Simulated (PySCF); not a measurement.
C4H11GaS2.
SMILES with atom numbers: `[CH3:1][C@@H:2]1[CH2:3][S@+:4]([CH3:5])[GaH2-:6][S:7]1` (hydrogens: H8, H9, H10 on C1; H11 on C2; H12, H13 on C3; H14, H15, H16 on C5; H17, H18 on Ga6)

Computed, not measured: PBE0-D3(BJ)/def2-SVP geometry optimisation, gas phase (PySCF 2.14.0).

Q: Give the optimised bond lengths and angles.

A: 
```json
{"bond": "C1–C2", "length (pm)": "152.0", "order": "single"}
{"bond": "C2–C3", "length (pm)": "152.9", "order": "single"}
{"bond": "C3–S4", "length (pm)": "182.9", "order": "single"}
{"bond": "S4–C5", "length (pm)": "180.8", "order": "single"}
{"bond": "S4–Ga6", "length (pm)": "252.8", "order": "single"}
{"bond": "Ga6–S7", "length (pm)": "227.1", "order": "single"}
{"bond": "C2–S7", "length (pm)": "183.3", "order": "single"}
{"bond": "C1–H8, C1–H9, C1–H10", "length (pm)": "110.1", "order": "single"}
{"bond": "C2–H11", "length (pm)": "110.4", "order": "single"}
{"bond": "C3–H12", "length (pm)": "110.0", "order": "single"}
{"bond": "C3–H13", "length (pm)": "110.2", "order": "single"}
{"bond": "C5–H14, C5–H15, C5–H16", "length (pm)": "109.9", "order": "single"}
{"bond": "Ga6–H17", "length (pm)": "156.9", "order": "single"}
{"bond": "Ga6–H18", "length (pm)": "157.3", "order": "single"}
```

Bonds in one row agree within 1 pm and their mean is given. Orders are formal, as drawn. A selection of angles:
```json
{"angle": "C2–C1–H8", "degrees": "111.0"}
{"angle": "C2–C1–H10", "degrees": "110.4"}
{"angle": "H8–C1–H9", "degrees": "108.4"}
{"angle": "C1–C2–C3", "degrees": "110.2"}
{"angle": "C1–C2–S7", "degrees": "110.4"}
{"angle": "C1–C2–H11", "degrees": "108.9"}
{"angle": "C3–C2–S7", "degrees": "111.4"}
{"angle": "C3–C2–H11", "degrees": "108.3"}
{"angle": "S7–C2–H11", "degrees": "107.6"}
{"angle": "C2–C3–S4", "degrees": "114.8"}
{"angle": "C2–C3–H12", "degrees": "110.5"}
{"angle": "C2–C3–H13", "degrees": "110.7"}
{"angle": "S4–C3–H12", "degrees": "106.4"}
{"angle": "S4–C3–H13", "degrees": "106.2"}
{"angle": "H12–C3–H13", "degrees": "107.9"}
{"angle": "C3–S4–C5", "degrees": "100.8"}
{"angle": "C3–S4–Ga6", "degrees": "96.1"}
{"angle": "C5–S4–Ga6", "degrees": "97.2"}
{"angle": "S4–C5–H14", "degrees": "107.0"}
{"angle": "S4–C5–H15", "degrees": "109.6"}
{"angle": "H14–C5–H15", "degrees": "109.7"}
{"angle": "H15–C5–H16", "degrees": "111.4"}
{"angle": "S4–Ga6–S7", "degrees": "86.3"}
{"angle": "S4–Ga6–H17", "degrees": "103.2"}
{"angle": "S4–Ga6–H18", "degrees": "100.4"}
{"angle": "S7–Ga6–H17", "degrees": "116.6"}
{"angle": "S7–Ga6–H18", "degrees": "113.7"}
{"angle": "H17–Ga6–H18", "degrees": "125.1"}
{"angle": "C2–S7–Ga6", "degrees": "92.0"}
```

Torsions: C1–C2–C3–S4 -173° (antiperiplanar); C2–C3–S4–C5 105° (anticlinal); C3–S4–Ga6–S7 27° (synperiplanar); S4–Ga6–S7–C2 -46° (synclinal); C1–C2–S7–Ga6 -171° (antiperiplanar).

The Ga–S distances run from 2.271 Å (Ga6–S7, drawn single) to 2.528 Å (S4–Ga6, drawn single), a spread of 0.257 Å. Ga6 (gallium bonded to 2 S and 2 H) has angles from 86.3° to 125.1°. S4 (sulfur bonded to 2 C and Ga) is pyramidal (angles 100.8°, 97.2° and 96.1°, sum 294.1°, 0.97 Å off the plane of its three neighbours). The 5-membered ring C2–C3–S4–Ga6–S7 has internal angles of 86.3° to 114.8° (sum 501°, against 540° for a flat polygon); it is puckered, 0.35 Å rms from its mean plane, widest ring torsion 67°. Of the pairs four or more bonds apart, S7···H16 is among the closest relative to their van der Waals radii: 2.92 Å, 97 % of the sum of Bondi's values. The C–S distances run from 1.808 Å (S4–C5, drawn single) to 1.833 Å (C2–S7, drawn single), a spread of 0.025 Å.

Point group: C1 (no symmetry element, even within 0.4 Å). No PBE0-D3(BJ)/def2-SVP frequencies stand behind this structure, so it isn't proved a minimum. One conformer, not necessarily the lowest.

Time and hardware: the PBE0-D3(BJ)/def2-SVP geometry optimisation behind this (18 atoms in its input) took 2.7 min (wall time) on one thread of Arm Neoverse V1, with a peak memory of 0.86 GiB. The host was shared with other jobs.
